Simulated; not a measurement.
All-electron atom: the iridium ion Ir+ in [Xe] 4f14 5d7 6s1. Method: scalar-relativistic Kohn-Sham, PBE, spin-unpolarised, spherical densities, point nucleus; computed with a radial shooting solver on a logarithmic mesh with Libxc functionals.

Normalised radial functions P(r) = r R(r), r in bohr:

r              5p       5d       6s
0.001934   0.0063   0.0000   0.0395
0.002642   0.0105   0.0001   0.0479
0.003609   0.0175   0.0002   0.0564
0.004931   0.0288   0.0005   0.0639
0.006736   0.0470   0.0011   0.0680
0.009203   0.0748   0.0025   0.0655
0.01257    0.1152   0.0056   0.0521
0.01718    0.1686   0.0123   0.0236
0.02346    0.2284   0.0260  -0.0201
0.03206    0.2743   0.0520  -0.0702
0.04379    0.2666   0.0966  -0.1039
0.05983    0.1566   0.1616  -0.0877
0.08174   -0.0700   0.2323  -0.0027
0.1117    -0.3211   0.2633   0.1118
0.1525    -0.3783   0.1849   0.1452
0.2084    -0.0675  -0.0364   0.0129
0.2847     0.4256  -0.3023  -0.1808
0.389      0.5555  -0.3870  -0.1766
0.5271     0.0435  -0.1480   0.0871
0.7202    -0.7341   0.3187   0.3304
0.9839    -1.1007   0.7217   0.2163
1.344     -0.8743   0.8438  -0.2119
1.836     -0.4297   0.6976  -0.6025
2.509     -0.1300   0.4391  -0.6915
3.427     -0.0221   0.2074  -0.4971
4.682     -0.0018   0.0688  -0.2309
6.396     -0.0001   0.0140  -0.0630
8.738     0.0000   0.0014  -0.0086
11.94     0.0000   0.0001  -0.0005

5p: eigenvalue -63.046 eV, 3 radial nodes at r = 0.0751, 0.218, 0.536 bohr, <r> = 1.13 bohr, 90 % of the charge inside 1.65 bohr. 5d: eigenvalue -15.324 eV, 2 radial nodes at r = 0.200, 0.587 bohr, <r> = 1.67 bohr, 90 % of the charge inside 2.61 bohr. 6s: eigenvalue -13.567 eV, 5 radial nodes at r = 0.0206, 0.0823, 0.213, 0.485, 1.17 bohr, <r> = 2.70 bohr, 90 % of the charge inside 3.96 bohr.

The run behind this took 0.18 s on one thread (processor not recorded).
